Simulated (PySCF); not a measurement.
Compound: Mo(C5H4Me)2Br2, C12H14Br2Mo (singlet state).
Geometry (PBE0-D3(BJ)/def2-SVP, Å), atoms numbered from 1 in this order:
```xyz
29
C12H14Br2Mo angstrom
Mo    -0.038    0.095    0.019
C      0.314    0.254    2.314
C      1.613    0.515    2.995
C     -0.671    1.212    1.892
C     -1.790    0.487    1.418
C     -1.515   -0.915    1.536
C     -0.239   -1.044    2.101
H      2.401   -0.123    2.568
H      1.516    0.284    4.068
H      1.921    1.560    2.879
H     -0.574    2.294    1.956
H     -2.716    0.930    1.060
H     -2.167   -1.734    1.238
H      0.283   -1.980    2.283
C      0.202   -0.412   -2.325
C      1.301   -1.103   -3.052
C     -0.958   -1.006   -1.731
C     -1.807    0.062   -1.301
C     -1.140    1.309   -1.544
C      0.080    0.989   -2.190
H      2.268   -0.629   -2.839
H      1.107   -1.033   -4.136
H      1.371   -2.159   -2.769
H     -1.184   -2.071   -1.718
H     -2.816   -0.061   -0.919
H     -1.515    2.311   -1.348
H      0.839    1.705   -2.493
Br     1.889    1.843    0.041
Br     1.905   -1.623    0.027
```

The calculation used PySCF 2.14.0, PBE0-D3(BJ)/def2-SVP geometry optimisation, gas phase, def2 core potentials past Kr.

Which atoms are bound to Mo1, and at what distances?

12 atoms: C18 2.207 Å, C17 2.263 Å, C19 2.266 Å, C4 2.271 Å, C5 2.276 Å, C2 2.327 Å, C6 2.345 Å, C7 2.381 Å, C20 2.387 Å, C15 2.410 Å, Br29 2.594 Å, Br28 2.602 Å. The nearest atom not counted as bound is H25, at 2.94 Å.

List the angles at Mo1, the widest 15.

| angle | degrees | distance of the outer atoms (Å) |
| --- | --- | --- |
| C7–Mo1–C20 | 173.1 | 4.76 |
| C2–Mo1–C15 | 163.4 | 4.69 |
| C4–Mo1–C15 | 158.9 | 4.60 |
| C2–Mo1–C20 | 151.6 | 4.57 |
| C2–Mo1–C17 | 149.0 | 4.42 |
| C7–Mo1–C19 | 144.9 | 4.43 |
| C6–Mo1–C20 | 142.3 | 4.48 |
| C4–Mo1–C17 | 139.8 | 4.26 |
| C7–Mo1–C15 | 139.3 | 4.49 |
| C6–Mo1–Br28 | 138.6 | 4.63 |
| C19–Mo1–Br29 | 136.2 | 4.51 |
| C2–Mo1–C19 | 135.8 | 4.26 |
| C2–Mo1–C18 | 135.4 | 4.20 |
| C5–Mo1–C15 | 135.3 | 4.33 |
| C5–Mo1–Br29 | 133.6 | 4.48 |

Describe the arrangement about Mo1 in numbers.

Angles from 34.3° to 173.1°. Some of the bound atoms are bonded to each other. The Mo–C distances aren't all alike: 2.207 to 2.410 Å.

What are the other bond lengths?

C2–C3, C15–C16 1.489 Å; C2–C4 1.439 Å; C2–C7, C15–C17 1.430 Å; C4–C5, C19–C20 1.416 Å; C5–C6, C18–C19 1.434 Å; C6–C7 1.401 Å; C15–C20 1.413 Å; C17–C18 1.430 Å. (A selection.)

Give some angles away from the centre.

Mo1–C2–C3 126.5°, Mo1–C2–C4 69.6°, Mo1–C2–C7 74.4°, C3–C2–C4 127.9°, C3–C2–C7 124.5°, C4–C2–C7 107.3°, Mo1–C4–C2 73.9°, Mo1–C4–C5 72.1°, C2–C4–C5 107.4°, Mo1–C5–C4 71.7°.

What are the rotational constants (commonest isotopes, rigid rotor)?

A = 401.3, B = 375.6, C = 357.2 MHz: an asymmetric top.

Point group: C1 (no symmetry element, even within 0.4 Å). Charge 0, singlet. Stationary, but not proved a minimum.

Hardware: AMD EPYC 9R45, 2 threads, no GPU, shared host. That covers the optimisation of the geometry.
